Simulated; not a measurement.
Ti3+, configuration [Ne] 3s2 3p5 3d2 (not the ground configuration).

Calculated with a radial shooting solver on a logarithmic mesh with Libxc functionals: non-relativistic Kohn-Sham, OLYP, spin-unpolarised, spherical densities, point nucleus.

Energy parts (hartree):
total: -846.35480
kinetic: 845.66505
electron-nucleus: -1980.64916
Hartree: 329.69941
exchange-correlation: -41.07010

Orbitals (lengths in bohr, moments of r in powers of bohr):
orbital  occ.  eigenvalue (hartree)     <r^2>
1s          2             -179.1356  0.006609
2s          2             -20.88907    0.1263
2p          6             -17.68341    0.1038
3s          2              -3.51837     1.135
3p          5              -2.65518     1.291
3d          2              -1.32065     1.914
4s          0              -1.00084     7.963
4p          0              -0.80843     9.926

The highest occupied level is 3d at -35.937 eV. Summed over all electrons, <r^2> = 13.44 bohr^2, which gives a Langevin (diamagnetic) susceptibility term of -10.6 x 10^-6 cm^3/mol. Virial ratio -V/T = 2.00082.

Cost: the calculation behind this took 0.06 s on one thread (processor not recorded).
